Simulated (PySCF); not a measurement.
This PySCF input asks for the NMR shieldings of SMILES C[S](C)->[Cu][SH], C2H7CuS2; the geometry comes from PBE0-D3(BJ)/def2-SVP.

```python
import basis_set_exchange as bse
import numpy as np
from pyscf import gto, dft
from pyscf.prop import nmr

atoms = """
Cu   -0.669875   -0.346649   -1.603611
S    -0.605377   -0.330653    0.609012
C    -0.284212    1.399810    1.024988
C     0.992563   -1.075431    1.013011
H     0.572216    1.789216    0.458304
H    -0.106784    1.495187    2.105716
H    -1.185848    1.964701    0.752954
H     1.803241   -0.602248    0.442915
H     1.177725   -0.990263    2.093210
H     0.926496   -2.136391    0.738500
S    -0.647132   -0.324901   -3.745384
H    -1.857553   -0.925118   -3.838634
"""
names = {"Cu": "pcSseg-2", "S": "pcSseg-1", "C": "pcSseg-1", "H": "pcSseg-1"}
basis = {el: gto.basis.parse(bse.get_basis(n, elements=[el], fmt="nwchem")) for el, n in names.items()}
mol = gto.M(atom=atoms, basis=basis, charge=0, verbose=0)
mf = dft.RKS(mol, xc="B3LYP")
mf.grids.level = 2
mf.grids.alignment = dft.numint.BLKSIZE   # the property module wants whole blocks of grid points
mf.conv_tol = 1e-9
mf.kernel()

calc = nmr.RKS(mf)   # GIAO
C = mf.mo_coeff
Co = C[:, mf.mo_occ > 0]
resp = mf.gen_response(singlet=True, hermi=2)
def vind(x):   # induced exchange potential for any number of trial vectors
    d = np.einsum("pi,xij,qj->xpq", C, 2 * x.reshape(-1, C.shape[1], Co.shape[1]), Co, optimize=True)
    return np.einsum("xpq,pi,qj->xij", resp(d - d.transpose(0, 2, 1)), C, Co, optimize=True).ravel()
mo1, _ = nmr.rhf.solve_mo1(calc, with_cphf=vind)
sigma = calc.kernel(mo1)
for i, s in enumerate(sigma):   # ppm
    print("%2d %-2s %9.2f" % (i, mol.atom_pure_symbol(i), np.trace(s) / 3))
```

Task: Give the expected output.

Result: 
```
 0 Cu   1084.78
 1 S     562.56
 2 C     154.18
 3 C     154.21
 4 H      28.91
 5 H      29.25
 6 H      29.10
 7 H      28.90
 8 H      29.26
 9 H      29.11
10 S     796.54
11 H      32.73
```

These numbers come from an equivalent density-fitted implementation of the same equations, which agrees with the script to about 0.01 ppm for H and up to a few tenths of a ppm for heavy atoms, so last digits may differ.

Task: Turn these shieldings into chemical shifts. Chemical shifts δ = σref − σ; ³³S (σ = 485.41 ppm) against CS2; ¹³C (σ = 179.24 ppm) and ¹H (σ = 31.38 ppm) against TMS, all at this level.

Result: Averaging equivalent atoms: S 1: -77; S 10: -311; C 2/3: 25.0; H 4/5/6/7/8/9: 2.29; H 11: -1.35 ppm. No reference was computed at this level for Cu. 

Size and cost of the density-fitted run: 190 basis functions, 22 s wall time on 1 thread of an Arm Neoverse V2, shared host; peak memory 1.1 GiB.
